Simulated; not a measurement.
Reactions of FH7O3Si3, SMILES `O[Si](F)(O[SiH3])O[SiH3]`.

Computed with an electronic-structure code on PBE0-D4/def2-TZVP structures; ΔE is electronic, products minus reactants. CBS: MP2 limit from def2 TZ/QZ plus the TZ coupled-cluster correction, frozen cores. This one scheme is used for every species. Each species was taken in one conformer, which may not be the lowest.

(1) Order these by ΔE at CCSD(T)/CBS, lowest first. (An estimate is asked.)
A. `O[Si](F)(O[SiH3])O[SiH3]` + `[OH][Al]([SH])[Cl]` → `[SiH3][O][Al]([SH])[Cl]` + `O[Si](O)(F)O[SiH3]`
B. `O[Si](F)(O[SiH3])O[SiH3]` + H–F → `F[Si](F)(O[SiH3])O[SiH3]` + H₂O
C. `O[Si](F)(O[SiH3])O[SiH3]` + `C=NC=N` → `C=N/C=N/[SiH3]` + `O[Si](O)(F)O[SiH3]`
D. `O[Si](F)(O[SiH3])O[SiH3]` + HCl → `O[Si](F)(Cl)O[SiH3]` + `O[SiH3]`

Largest T1 diagnostic: 0.015, for `C=N/C=N/[SiH3]`.

Results:

(1) B (-9.3 kcal/mol), A (-0.9 kcal/mol), D (+9.0 kcal/mol), C (+15.8 kcal/mol).

Wall-clock times of runs on species here: PBE0-D4/def2-TZVP vibrational analysis (8 runs), 0.8 s to 3.5 min each. They ran on 2 to 4 threads of AMD EPYC 9R45 or Arm Neoverse V1 (where recorded). Some shared hosts; development build.
